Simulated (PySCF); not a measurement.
Intended: Li (SMILES [Li-]), charge -1, singlet (in this run its highest filled SCF level lies above zero, so its values depend strongly on the basis, on diffuse functions most of all), PBE/cc-pVTZ in PySCF.

PySCF was given this input:
```python
from pyscf import gto, scf, dft

mol = gto.M(
    atom='''
Li    0.00000000    0.00000000    0.00000000
''',
    basis='cc-pvtz',
    charge=-1,
    verbose=3,
)

mf = dft.RKS(mol)
mf.xc = 'pbe'
mf.grids.level = 0
mf.kernel()
```

Output, abridged:

```
converged SCF energy = -7.47271085994224
```

Q: Find the mistake and give the fix.

A: grids.level = 0 is too coarse. The run ends without an error, but with the wrong result: -7.47271 Eh against -7.47351 Eh for the correct input (0.503 kcal/mol). Mend: leave the default.
```diff
 mf.xc = 'pbe'
-mf.grids.level = 0
 mf.kernel()
```
